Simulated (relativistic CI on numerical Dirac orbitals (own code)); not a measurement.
# Sensitivity of the levels of Rg16+ to α and to the nuclear radius

Method of calculation: Dirac-Coulomb-Breit CI, separate exchange-only KLI orbitals for each configuration, derivatives by finite differences, unscaled Slater integrals, QED left out (own radial code, finite nucleus).

CI space (outside the closed core [Xe] 4f14 5d10 6p6): 5f9 6s2, 5f11, 5f10 6s, 5f10 7s, 5f9 7s2. Levels of other configurations are missing.

With x = (α/α₀)² − 1 an excitation energy changes as ω = ω₀ + qx; K = 2q/ω₀ is the relative enhancement. Terms are leading LS components, so labels can repeat. The field-shift factor is F = δν/δ⟨r²⟩ for the transition from the lowest level.

Lowest level 5f9 6s2 6H°_15/2.

```tsv
Level	ω₀ (cm⁻¹)	q (cm⁻¹)	F (GHz/fm²)
5f9 6s2 4F°_9/2	14390.1	-2229	1.79
5f9 6s2 4G°_11/2	18272.4	1401	4.15
5f9 6s2 4D°_3/2	26176.8	-4025	3.28
5f9 6s2 6H°_13/2	40681.9	43240	27.6
5f9 6s2 2D°_5/2	41945.1	2063	9.05
5f9 6s2 2F°_7/2	44895.5	12190	13.6
5f9 6s2 6H°_15/2	49137.3	34520	25.3
5f9 6s2 6F°_11/2	50193.2	43740	29.7
5f9 6s2 4F°_7/2	53567.2	40850	29
5f9 6s2 6F°_9/2	53629.0	43590	30.1
5f9 6s2 4D°_1/2	60940.1	40640	30.4
5f9 6s2 4K°_17/2	62117.8	36300	28.8
5f9 6s2 6F°_5/2	62330.9	43030	31.6
5f9 6s2 4M°_21/2	65320.3	37540	30
5f9 6s2 4L°_19/2	65871.3	36850	29.8
5f9 6s2 4H°_13/2	72317.9	39610	32.1
5f9 6s2 6H°_5/2	72422.6	45280	34.6
5f9 6s2 2I°_11/2	74557.6	37530	31.6
5f9 6s2 2H°_9/2	75090.9	37940	31.8
5f9 6s2 4P°_3/2	77593.3	40770	33.5
5f9 6s2 6P°_7/2	79742.8	45740	35.9
5f9 6s2 2K°_15/2	81183.7	37970	33.2
5f9 6s2 2H°_9/2	83289.3	38630	33.9
```

At this charge energies of transitions that change n are usually good to better than 1 %, and those within a shell (Δn = 0) to a few per cent. Terms inside the open d or f shell come out 10 to 20 % too wide with unscaled integrals.

(1) Which transition from the lowest level has the largest |K|?

Results:

(1) 5f9 6s2 6H°_13/2 at 40681.9 cm⁻¹, K = 2.13.
